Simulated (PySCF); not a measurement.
Predicted microwave data (B3LYP/def2-SVPD in PySCF (dipole) on a GFN2-xTB geometry, gas phase) for one isomer of C6H8FP:

```
Rotational constants : A = 3010, B = 1318, C = 1033 MHz
Dipole components    : |μa| = 0.80 D, |μb| = 1.14 D, |μc| = 0.93 D
Inertial defect      : -61.97 u·Å²
κ                    : -0.71
```

**Question.** Which candidate fits, each taken in the one conformer that was computed?
A. `c1(F)cp(cc1C)C`
B. `[CH2:1]=[CH:2][P:3]1[CH2:4][CH:5]=[C:6]([F:7])[CH2:8]1` with C1–C2–P3–C4 -134°, C2–P3–C4–C5 -80°, P3–C4–C5–C6 -13°, C5–C6–C8–P3 13°, C2–P3–C8–C6 80°
C. `[CH2:1]=[CH:2][C:3]1=[C:4]([F:5])[CH2:6][PH:7][CH2:8]1` with C1–C2–C3–C4 -176°, C3–C4–C6–P7 16°, C4–C6–P7–C8 -20°, C6–P7–C8–C3 20°, C2–C3–C8–P7 166°
D. `Cc1cc(C)c(F)[pH]1`

**Answer.** A. It is Cc1cp(C)cc1F, an asymmetric top, point group C1. The candidates at the same level (rigid rotor, commonest isotopes):

```tsv
SMILES	A (MHz)	B (MHz)	C (MHz)	μa (D)	μb (D)	μc (D)	Δ (u·Å²)	point group	rotor
Cc1cc(C)c(F)[pH]1	2720	1437	958.2	1.27	1.70	0.47	-10.15	–	asymmetric top
C=CP1CC=C(F)C1	3096	1158	1060	0.87	0.48	0.53	-123.02	C1	near-prolate asymmetric top
C=CC1=C(F)CPC1	2413	1433	923.9	0.03	0.66	0.06	-15.02	C1	asymmetric top
Cc1cp(C)cc1F	3010	1318	1033	0.80	1.14	0.93	-61.97	C1	asymmetric top
```

`Cc1cc(C)c(F)[pH]1` has A 10 % too low; `C=CC1=C(F)CPC1` has A 20 % too low; `C=CP1CC=C(F)C1` has B 12 % too low. No structure here is proved a minimum.

Cost: 4 timed runs behind this (TDDFT B3LYP/def2-SVPD; inputs of 16 atoms) needed 42 s to 2 min of wall time each, on one thread of Intel Xeon 6975P-C (where recorded). Some hosts were shared with other jobs.
